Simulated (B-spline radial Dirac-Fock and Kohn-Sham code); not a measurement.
**Relativistic shifts of the levels of Po⁵⁰⁺**

System: Po⁵⁰⁺, configuration [Ar] 3d10 4s2 4p4.

Both columns are ΔSCF binding energies of the configuration average from a radial finite-basis atomic code: non-relativistic Hartree-Fock with a point nucleus, and Dirac-Fock with a finite nucleus and the Coulomb interaction alone, averaged over the two j levels with weights 2j+1.

```
shell  Hartree-Fock (eV)  Dirac-Fock (eV)  shift (eV)  shift (%)
   1s            86293.3          96351.4   +10058.10     +11.66
   2s            16944.2          19698.2    +2754.03     +16.25
   3s             6004.9           6744.5     +739.57     +12.32
   3d             5310.6           5309.6       -1.03      -0.02
   4s             2938.1           3199.3     +261.19      +8.89
   4p             2826.5           2938.5     +112.05      +3.96
```

Relativity binds 1s, 2s, 3s, 4s, 4p more strongly, among those listed most of all 2s in relative terms, and 3d more weakly, because the contracted s and p shells screen the nucleus better.

Values without a named source are computed, but for edge energies of neutral atoms, which are taken from tables.
